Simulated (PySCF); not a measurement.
# Radial density of Rn⁺ (radon, charge +1)

UHF, [Xe] 4f14 5d10 6s2 6p5, 2P determinant. Computed with PySCF 2.14 in cc-pVTZ-PP with ECP60MDF (5s4p3d1f, 39 functions), with a scalar-relativistic core potential. This is the valence pseudo-density: the core potential removes the inner electrons and smooths the orbitals near the nucleus.

```csv
r (bohr),4πr²ρ (e/bohr),4πr²(ρα − ρβ)
0.00274,1.443e-05,0.0000
0.00461,3.947e-05,0.0000
0.00776,0.0001019,0.0000
0.0131,0.0002295,0.0000
0.0220,0.0004089,0.0000
0.0369,0.0005967,0.0000
0.0621,0.0007150,0.0000
0.104,0.001972,0.0000
0.176,0.01749,0.0002
0.296,0.3282,0.0028
0.497,7.478,0.0620
0.836,25.35,0.0469
1.41,9.464,0.2592
2.37,3.511,0.5246
3.98,0.3805,0.0610
6.69,0.007506,0.0013
```

Energies and moments cover only the electrons outside the core potential. Spin-orbit coupling, absent here, splits the open shell strongly.

The PySCF run behind this took 0.13 s (wall time) on one thread of Arm Neoverse V2. The host was shared with other jobs. Work shared with other runs, such as the integrals, isn't counted.
